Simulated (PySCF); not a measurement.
Method: PySCF with TPSSh-D3(BJ)/def2-TZVP. All species are isolated molecules in the gas phase. One relaxed conformer stands for a flexible species; it need not be the lowest. Excitations are Tamm–Dancoff values on a coarser integration grid. The basis has no diffuse functions, so Rydberg states are missing or too high.

Reference species (SMILES): `[H]/[O+]=C\OC` (C–O–C–O torsion 0°) (charge +1, multiplicity 1).

```
Item                     Result
----------------------  -------
S1–T1 gap (TDA)         1.22 eV
S1 oscillator strength    0.000
```

Changed species: `[H]/[O+]=C\[N+]#[C-]` (X = isocyano, proton added; the reference has X = methoxy, proton added).

**Question.** What does the change do to the S1–T1 gap (TDA) and S1 oscillator strength?

**Answer.** the S1–T1 gap (TDA) increases by 0.08 eV, to 1.30 eV; the S1 oscillator strength goes up by 0.013, to 0.013.
